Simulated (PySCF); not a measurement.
## Radial density of Po²⁺ (polonium, charge +2)

r2SCAN, [Xe] 4f14 5d10 6s2 6p1 7s1, high-spin 3P determinant (an excited configuration). Computed with PySCF 2.14 in aug-cc-pwCVTZ-DK3, with scalar relativity by spin-free X2C-1e.

```json
{"r (bohr)": "0.0147", "4πr²ρ (e/bohr)": "110.1", "4πr²(ρα − ρβ)": "0.0058"}
{"r (bohr)": "0.0247", "4πr²ρ (e/bohr)": "110.1", "4πr²(ρα − ρβ)": "0.0140"}
{"r (bohr)": "0.0416", "4πr²ρ (e/bohr)": "156.7", "4πr²(ρα − ρβ)": "0.0150"}
{"r (bohr)": "0.0699", "4πr²ρ (e/bohr)": "134.1", "4πr²(ρα − ρβ)": "-0.0031"}
{"r (bohr)": "0.118", "4πr²ρ (e/bohr)": "145.8", "4πr²(ρα − ρβ)": "0.0306"}
{"r (bohr)": "0.198", "4πr²ρ (e/bohr)": "101.9", "4πr²(ρα − ρβ)": "-0.0012"}
{"r (bohr)": "0.333", "4πr²ρ (e/bohr)": "103.0", "4πr²(ρα − ρβ)": "0.0515"}
{"r (bohr)": "0.560", "4πr²ρ (e/bohr)": "44.28", "4πr²(ρα − ρβ)": "0.0769"}
{"r (bohr)": "0.942", "4πr²ρ (e/bohr)": "24.27", "4πr²(ρα − ρβ)": "0.0139"}
{"r (bohr)": "1.58", "4πr²ρ (e/bohr)": "7.083", "4πr²(ρα − ρβ)": "0.4173"}
{"r (bohr)": "2.66", "4πr²ρ (e/bohr)": "1.207", "4πr²(ρα − ρβ)": "0.5188"}
{"r (bohr)": "4.48", "4πr²ρ (e/bohr)": "0.3567", "4πr²(ρα − ρβ)": "0.3487"}
{"r (bohr)": "7.54", "4πr²ρ (e/bohr)": "0.02425", "4πr²(ρα − ρβ)": "0.0242"}
{"r (bohr)": "12.7", "4πr²ρ (e/bohr)": "2.460e-05", "4πr²(ρα − ρβ)": "0.0000"}
```

Densities and radii are taken from the X2C orbitals without a picture-change correction, which distorts them close to the nucleus.

Spin-orbit coupling, absent here, splits the open shell strongly. The outer electron is Rydberg-like, and this basis confines it to a smaller radius and binds it less than a complete one would.

(1) Where is the radial spin density 4πr²(ρα − ρβ) most negative, and why is it negative at all?

## Answers

(1) Around r = 0.0699 bohr, down to -0.0031 e/bohr: exchange with the open shell polarises the paired shells in an unrestricted calculation.
